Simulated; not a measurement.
Reactions of CH9NOSi2, SMILES `N[SiH2]OC[SiH3]`.

Program: an electronic-structure code. Geometries: PBE0-D4/def2-TZVP. ΔE: electronic, gas phase. CCSD(T)/CBS adds triple-zeta CCSD(T) − MP2 to the extrapolated MP2 energy (def2 sets, frozen cores). This one scheme is used for every species, atoms too. Double bonds are as drawn, so ΔE can hold a change between cis and trans. No spin–orbit coupling; open shells (•) take unrestricted orbitals. Spin–orbit coupling would lower the free atoms: a little for C, O, Si. Elements past krypton have def2 core potentials. Bonds to Sn are less sure, by a few kJ/mol each and by 10 to 20 or more in all where they break to atoms, as the def2 sets lack core-valence functions. Each species was taken in one conformer, which may not be the lowest.

Q: Order these by ΔE at CCSD(T)/CBS, lowest first. (Best estimate.)
A. `N[SiH2]OC[SiH3]` + BH₃ → `B[SiH2]OC[SiH3]` + NH₃
B. `N[SiH2]OC[SiH3]` + H–F → `F[SiH2]OC[SiH3]` + NH₃
C. `N[SiH2]OC[SiH3]` + `N/C=N/BF` → `N/C=N/[SiH2]N` + `FBOC[SiH3]`
D. `N[SiH2]OC[SiH3]` + `C[CH](Cl)[SnH3]` → `CC(Cl)[SiH2]N` + `[SiH3]C[O][SnH3]`
E. `N[SiH2]OC[SiH3]` + `BCB(C)C` → `B[SiH2]OC[SiH3]` + `CB(C)CN`
F. `N[SiH2]OC[SiH3]` + H₂ → `CO[SiH2]N` + SiH₄
G. `N[SiH2]OC[SiH3]` + `[NH2][Al]([NH2])[F]` → `[NH2][Al]([F])[NH][SiH3]` + `CO[SiH2]N`
H. `N[SiH2]OC[SiH3]` → C• + 9 H• + N• + O• + 2 Si•

A: B (-88.3 kJ/mol), G (-76.6 kJ/mol), F (-39.6 kJ/mol), C (-12.9 kJ/mol), D (+66.5 kJ/mol), A (+85.3 kJ/mol), E (+198.5 kJ/mol), H (+4818.7 kJ/mol).

Largest T1 diagnostic: 0.014, for `N/C=N/BF`.

Wall-clock times of runs on species here (2 to 15 atoms): PBE0-D4/def2-TZVP vibrational analysis (8 runs), 0.15 s to 3.2 min each on 2 to 4 threads; PBE0-D4/def2-TZVP relaxation (19 runs), 0.15 s to 2.1 min each on 2 to 4 threads, plus one NVIDIA H100 GPU for one of the runs. They ran on various AMD EPYC and Arm Neoverse processors (where recorded). Some hosts and some GPUs were shared with other jobs. The program was a development build.
